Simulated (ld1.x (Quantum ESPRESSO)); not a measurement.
# Scattering properties, ultrasoft potential for copper

ld1.x (Quantum ESPRESSO) 7.5 input, shortened:

```
&input
   title='Cu', zed=29., rel=1, dft='PZ', iswitch=3,
   config='[Ar] 3d9 4s0 4p0'
 /
 &inputp
   pseudotype=3, tm=.true., lloc=-1, rcloc=1.90,
   nlcc=.true., new_core_ps=.true., rcore=0.90,
   which_augfun='PSQ', rmatch_augfun=1.20
 /
6
4S  1  0   0.00   0.00  1.65  2.84  0.0
4S  1  0   0.00  -1.30  1.65  2.84  0.0
3P  2  1   6.00   0.00  1.10  1.15  0.0
4P  3  1   0.00   0.00  1.10  1.15  0.0
3D  3  2   9.00   0.00  1.45  1.65  0.0
3D  3  2   0.00  -1.45  1.45  1.65  0.0
 &test
   configts(1)='3p6 3d9 4s0 4p0'
 /
```

The phase is arctan(r·u′/u) with u = r·R(r), unwrapped; energies in Ry, scanned from -9 to 5 Ry. A pole is an energy at which the radial function vanishes at the test radius. The pseudo phase is shifted by a multiple of π to meet the all-electron one at the reference energy, and phase errors are pseudo minus all-electron; the curves can meet again beyond the range given. Levels narrower than the energy grid can be missing from the lists of poles.

For each channel, where are the poles, and over which energies does the pseudopotential scatter like the atom?

| channel | radius (bohr) | reference energy (Ry) | poles, all-electron | poles, pseudo | unbroken range about the reference energy with phases within 0.05 rad | phase error 1 Ry above the reference energy (rad) |
| --- | --- | --- | --- | --- | --- | --- |
| s | 3.08 | -1.66 | -1.13, 4.07 | -1.13, 1.47 | below 0.4 | -0.001 |
| p | 3.08 | -1.13 | -0.28, 4.99 | -0.28 | the whole range | +0.000 |
| d | 3.08 | -2.20 | -2.17, 1.28 | -2.17, 1.29 | below 3.2 | -0.000 |

Phases in the p channel:

| E (Ry) | all-electron | pseudo |
| --- | --- | --- |
| -9.00 | 1.454 | 1.454 |
| -8.52 | 1.450 | 1.450 |
| -8.04 | 1.445 | 1.445 |
| -7.56 | 1.440 | 1.440 |
| -7.08 | 1.436 | 1.436 |
| -6.60 | 1.429 | 1.429 |
| -6.12 | 1.422 | 1.422 |
| -5.64 | 1.414 | 1.414 |
| -5.16 | 1.404 | 1.404 |
| -4.68 | 1.391 | 1.391 |
| -4.20 | 1.376 | 1.376 |
| -3.72 | 1.356 | 1.356 |
| -3.24 | 1.328 | 1.328 |
| -2.76 | 1.284 | 1.284 |
| -2.28 | 1.204 | 1.204 |
| -1.80 | 1.000 | 1.000 |
| -1.32 | -0.077 | -0.077 |
| -0.84 | -1.309 | -1.309 |
| -0.36 | -1.548 | -1.548 |
| 0.12 | -1.657 | -1.657 |
| 0.60 | -1.748 | -1.748 |
| 1.08 | -1.871 | -1.870 |
| 1.56 | -2.145 | -2.141 |
| 2.04 | -3.181 | -3.162 |
| 2.52 | -4.205 | -4.197 |
| 3.00 | -4.468 | -4.465 |
| 3.48 | -4.575 | -4.572 |
| 3.96 | -4.635 | -4.633 |
| 4.44 | -4.676 | -4.674 |
| 4.92 | -4.708 | -4.706 |

The calculation behind this needed 1 s on one thread (processor not recorded).
